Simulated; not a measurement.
Results of a calculation; reference values are marked as such.
The mean radii <r> (bohr) of the occupied orbitals of an atom or ion are listed with their occupations. Code: a radial shooting solver on a logarithmic mesh with Libxc functionals. Model: scalar-relativistic Kohn-Sham, SCAN, spin-polarised, spherical densities, finite nucleus; meta-GGA in the generalised Kohn-Sham scheme; Fermi nuclear charge, rms radius of each element as measured or else 0.836 A^(1/3) + 0.57 fm.

orbital  occ.      <r>
1s down     1  0.01220
1s up       1  0.01220
2s up       1  0.05112
2s down     1  0.05112
2p up       3  0.04872
2p down     3  0.04872
3s up       1   0.1321
3s down     1   0.1321
3p up       3   0.1381
3p down     3   0.1381
3d up       5   0.1263
3d down     5   0.1263
4s up       1   0.2840
4s down     1   0.2840
4p up       3   0.3089
4p down     3   0.3089
4d up       5   0.3196
4d down     5   0.3196
4f up       7   0.3102
4f down     7   0.3101
5s up       1   0.5791
5s down     1   0.5784
5p up       3   0.6545
5p down     3   0.6542
5d up       5   0.7560
5d down     5   0.7567
6s up       1    1.287
6s down     1    1.284
6p up       3    1.644
6p down     3    1.642
5f up       7    1.151
5f down     4    1.164
6d up       1    3.010

Name the element and its charge. Open shells, if any, are filled with parallel spins first.

Answer. Z = 99, einsteinium, charge +1: Es+ in [Rn] 5f11 6d1. The 1s radius gives Z: for a bare nucleus <r> = (2 gamma + 1)/(2Z) with gamma = sqrt(1 - (Z/c)^2), 0.01203 bohr for Z = 99, and screening makes it slightly larger (0.01220 here). The occupations add up to 98, and the charge is Z minus that.

The calculation behind this took 0.35 s of wall time on one thread (processor not recorded).
